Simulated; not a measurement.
Isolated molecules relaxed with PBE0-D4/def2-TZVP; ΔE leaves out vibrations. CBS: MP2 limit from def2 TZ/QZ plus the TZ coupled-cluster correction, frozen cores. This one scheme is used for every species. DFT in def2-TZVPP. B3LYP here is the variant with VWN-RPA as its local correlation; programs differ in this. For Br outer-core shells are correlated without core-valence functions, which leaves a few kJ/mol of doubt a bond. Scalar relativity is left out up to krypton. One conformer a species, not always the lowest.

Reaction (redistribution): `NB(S)Br` + `ClC1=C[SiH2]1` → `NB(S)Cl` + `BrC1=C[SiH2]1`

`NB(S)Br`:

```xyz
7

N    -0.392   -0.790    0.835
B     0.107    0.003   -0.190
S    -0.094    1.804   -0.144
Br    1.019   -0.863   -1.664
H    -0.294   -1.790    0.834
H    -0.877   -0.416    1.632
H     0.532    2.052   -1.302
```

`ClC1=C[SiH2]1`:

Cartesian coordinates in Å:
```
Cl -2.274 -1.264 0.073
C -0.791 -0.434 0.077
C -0.007 0.106 1.000
Si 0.674 0.303 -0.675
H -0.013 0.221 2.076
H 0.611 1.598 -1.393
H 1.801 -0.530 -1.159
```

`NB(S)Cl`:

Cartesian coordinates in Å:
```
N -0.386 -0.206 -0.872
B -0.288 0.195 0.456
S 1.240 0.230 1.430
Cl -1.753 0.722 1.301
H -1.266 -0.203 -1.359
H 0.394 -0.518 -1.421
H 2.059 -0.220 0.465
```

`BrC1=C[SiH2]1`:

Cartesian coordinates in Å:
```
Br 0.137 -1.675 2.167
C 0.090 -0.552 0.681
C 0.913 -0.276 -0.320
Si -0.638 0.672 -0.426
H 1.897 -0.584 -0.650
H -0.695 2.107 -0.063
H -1.704 0.309 -1.389
```

```
             level  ΔE (kJ/mol)  difference from CCSD(T)/CBS
            PBE-D4        -11.6                          0.1
         r2SCAN-D4        -12.5                         -0.8
           PBE0-D4        -11.0                          0.7
          B3LYP-D4        -14.2                         -2.5
           ωB97X-V        -11.8                         -0.1
           ωB97M-V        -12.5                         -0.8
            B2PLYP        -14.8                         -3.1
               PBE        -11.9                         -0.2
            r2SCAN        -12.5                         -0.8
              PBE0        -11.2                          0.5
             B3LYP        -14.7                         -3.0
     HF/def2-TZVPP        -14.6                         -2.9
    MP2/def2-TZVPP        -14.5                         -2.8
SCS-MP2/def2-TZVPP        -15.1                         -3.4
   CCSD/def2-TZVPP        -14.6                         -2.9
CCSD(T)/def2-TZVPP        -14.4                         -2.7
     HF/def2-QZVPP        -15.0                         -3.3
    MP2/def2-QZVPP        -13.1                         -1.4
SCS-MP2/def2-QZVPP        -14.0                         -2.3
      HF/CBS(def2)        -15.0                         -3.3
     MP2/CBS(def2)        -11.8                         -0.1
    CCSD/CBS(def2)        -11.9                         -0.2
       CCSD(T)/CBS        -11.7                            0
```

Largest T1 diagnostic among the species: 0.013.

CCSD(T)/CBS has its own doubt, a few kJ/mol and more with outer-core shells, so smaller differences from it don't rank the levels.

Wall-clock times of runs on species here (7 atoms): PBE-D4/def2-TZVPP single point (4 runs), 1.7 to 4.3 s each on 2 threads; B3LYP-D4/def2-TZVPP single point (4 runs), 3.1 to 6.5 s each on 2 threads; wB97X-V/def2-TZVPP single point (4 runs), 4.8 to 11 s each on 2 threads; MP2/def2-QZVPP single point (2 runs), 14 to 17 s each on 2 threads; CCSD(T)/def2-TZVPP single point (4 runs), 6 to 73 s each on 2 threads, plus one NVIDIA H100 GPU for 2 of the runs; PBE0-D4/def2-TZVP vibrational analysis (3 runs), 61 s to 1.9 min each on 2 threads. They ran on AMD EPYC 7R13 or Arm Neoverse V2 (where recorded). Some hosts and some GPUs were shared, so the times are rough. The program was a development build.
